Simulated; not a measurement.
The numbers below are computed, except where a source is named.
The lawrencium ion Lr22+, 81 electrons, occupied as [Hg] 5f1. Code: a radial shooting solver on a logarithmic mesh with Libxc functionals. Model: Dirac Kohn-Sham, PBE, spin-unpolarised, spherical densities, finite nucleus; open shells fill j = l - 1/2 first; Fermi nuclear charge, rms radius 5.95 fm (estimated from 0.836 A^(1/3) + 0.57 fm).

Radial electron density D(r) = 4 pi r^2 rho(r):

r (bohr)  D(r) (e/bohr)
0.001287          57.69
0.00169           76.34
0.002236          98.99
0.002935          123.0
0.003883          146.7
0.005097          164.5
0.006744          172.5
0.008852          168.0
0.01162           155.7
0.01537           148.0
0.02018           159.2
0.0267            187.7
0.03505           205.1
0.04637           189.1
0.06086           168.4
0.08053           187.2
0.1057            202.7
0.1399            157.9
0.1836            133.8
0.2429            154.0
0.3188            115.3
0.4218            62.01
0.5537            50.72
0.7326            32.66
0.9616            11.91
1.272             2.239
1.67             0.1664
2.21           0.002377

D(r) has 4 maxima, at r = 0.00696, 0.0356, 0.0999, 0.243 bohr, and minima at 0.0153, 0.0623, 0.175 bohr, inside which lie 2.14, 10.74, 30.15 electrons.

The calculation behind this took 0.19 s of wall time on one thread (processor not recorded).
